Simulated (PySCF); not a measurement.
Choosing a molecule for a target property.

Each SMILES stands for a single optimised conformer of the isolated species, non-relativistic unless stated; the electronic structure was computed with PySCF and density fitting.

The conformers computed, where there is a choice (atom-mapped SMILES and torsion angles):
- `[CH2:1]=[CH:2][C@@H:3]([CH2:4][S:5](=[O:6])(=[O:7])[Cl:8])[O:9][CH3:10]`: C1–C2–C3–C4 115°, C2–C3–C4–S5 176°, C3–C4–S5–O6 28°, C2–C3–O9–C10 86°
- `[CH3:1][CH2:2][CH2:3][O:4][C:5]1=[C:6]([SiH2:7][Cl:8])[CH2:9]1`: C1–C2–C3–O4 180°, C2–C3–O4–C5 -75°, C3–O4–C5–C6 -3°, C5–C6–Si7–Cl8 -122°
- `[CH2:1]=[CH:2][c:3]1[cH:4][c:5]([CH2:6][S:7][SiH3:8])[n:9][nH:10]1`: C1–C2–C3–C4 0°, C4–C5–C6–S7 89°, C5–C6–S7–Si8 55°
- `[N:1]#[C:2][CH2:3][Si@@H:4]([SH:5])[N:6]([SiH3:7])[SiH3:8]`: C2–C3–Si4–S5 79°, C3–Si4–N6–Si7 -50°, H–S5–Si4–C3 166°
- `[CH:1]#[C:2][CH2:3][P@H+:4]([CH2:5][CH3:6])[CH:7]1[CH2:8][CH2:9]1`: C2–C3–P4–C5 62°, C3–P4–C5–C6 179°, C3–P4–C7–C8 -148°

Question: Wanted: HOMO–LUMO gap below 6 eV (PBE0/pcSseg-1) and dipole moment below 4 D (PBE0/pcSseg-1), at GFN2-xTB geometries. Which candidate meets both?
A. `C=C[C@@H](CS(=O)(=O)Cl)OC`
B. `N#CC[Si@@H](S)N([SiH3])[SiH3]`
C. `[SiH3]SCc1cc(C=C)[nH]n1`
D. `CCCOC1=C([SiH2]Cl)C1`
E. `FC1(F)C[C@H]1Cl`

Answer: C. Computed values:
| species | HOMO–LUMO gap | dipole moment |
| --- | --- | --- |
| [SiH3]SCc1cc(C=C)[nH]n1 | 5.46 eV | 3.66 D |
| CCCOC1=C([SiH2]Cl)C1 | 6.33 eV | 3.12 D |
| C=C[C@@H](CS(=O)(=O)Cl)OC | 6.69 eV | 4.86 D |
| N#CC[Si@@H](S)N([SiH3])[SiH3] | 7.18 eV | 5.40 D |
| FC1(F)C[C@H]1Cl | 8.48 eV | 2.21 D |

Question: Wanted: smallest rotational constant above 1 GHz (GFN2-xTB) and HOMO energy below -7 eV (PBE0/pcSseg-1), at GFN2-xTB geometries. Which candidate meets both?
A. `C=C[C@@H](CS(=O)(=O)Cl)OC`
B. `FC1(F)C[C@H]1Cl`
C. `C1C(OCCC)=C1[SiH2]Cl`
D. `C1([P@@H+](CC)CC#C)CC1`

Answer: B. Computed values:
```csv
species,smallest rotational constant,HOMO energy
C1C(OCCC)=C1[SiH2]Cl,0.463 GHz,-6.72 eV
C=C[C@@H](CS(=O)(=O)Cl)OC,0.593 GHz,-8.01 eV
C1([P@@H+](CC)CC#C)CC1,0.790 GHz,-12.00 eV
FC1(F)C[C@H]1Cl,1.741 GHz,-8.26 eV
```

Cost: 6 timed runs behind this (PBE0/pcSseg-1 NMR shielding; inputs of 9 to 23 atoms) needed 15 s to 1.8 min of wall time each (median 62 s), on one thread of various Arm Neoverse and Intel Xeon processors (where recorded). Some hosts were shared, so the times are rough.
